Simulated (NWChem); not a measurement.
```
      SMILES  formula       geometry optimised at
-  ---------  -------  --------------------------
A   FB(Cl)Cl    BCl2F               PBE0/def2-SVP
B   IB(Cl)Cl    BICl2               PBE0/def2-SVP
C   FC(=C)Br  C2H2BrF  B3LYP/6-31G* (spherical d)
D  ClB(Br)Cl   BBrCl2               PBE0/def2-SVP
```

Q: Rank by lowest singlet excitation energy, lowest first, as NWChem gives it at PBE/def2-SVPD, TDA; def2 core potentials past Kr.

A: B (3.85 eV), D (4.60 eV), C (5.23 eV), A (5.95 eV)
